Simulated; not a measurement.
Task: These are the eigenvalues of the occupied orbitals of an atom or ion with whole-number occupations (eV). Method: scalar-relativistic Kohn-Sham, B86b exchange with PBE correlation, spin-polarised, spherical densities, finite nucleus; Fermi nuclear charge, rms radius of each element as measured or else 0.836 A^(1/3) + 0.57 fm; computed with a radial shooting solver on a logarithmic mesh with Libxc functionals.

orbital  eigenvalue
1s up     -93224.26
1s down   -93224.24
2s up     -16832.44
2s down   -16832.30
2p up     -14365.09
2p down   -14364.97
3s up     -4090.360
3s down   -4090.299
3p up     -3387.509
3p down   -3387.441
3d up     -2690.947
3d down   -2690.841
4s up     -956.2382
4s down   -956.0989
4p up     -725.8663
4p down   -725.7353
4d up     -465.4439
4d down   -465.2922
4f up     -179.5861
4f down   -179.4025
5s up     -177.9122
5s down   -177.1749
5p up     -112.0324
5p down   -111.1858
5d up      -38.1609
5d down    -37.2480
6s up      -19.1737
6s down    -18.3754
6p up       -6.9318
6p down     -6.2540

Which element is it, and in what charge state? The configuration may be excited. Open shells, if any, are filled with parallel spins first.

Result: Z = 84, polonium, charge 0: Po in [Xe] 4f14 5d9 6s2 6p5. The list shows which subshells hold electrons but not how many an open one holds; the 1s level, -3425.9 hartree, gives Z - s = 82.8 by -(Z - s)^2/2, which with screening and relativity narrows Z to a few neighbours, and the depths of the outer levels then fix element, charge and occupations together.

Cost: the calculation behind this took 0.44 s on one thread (processor not recorded).
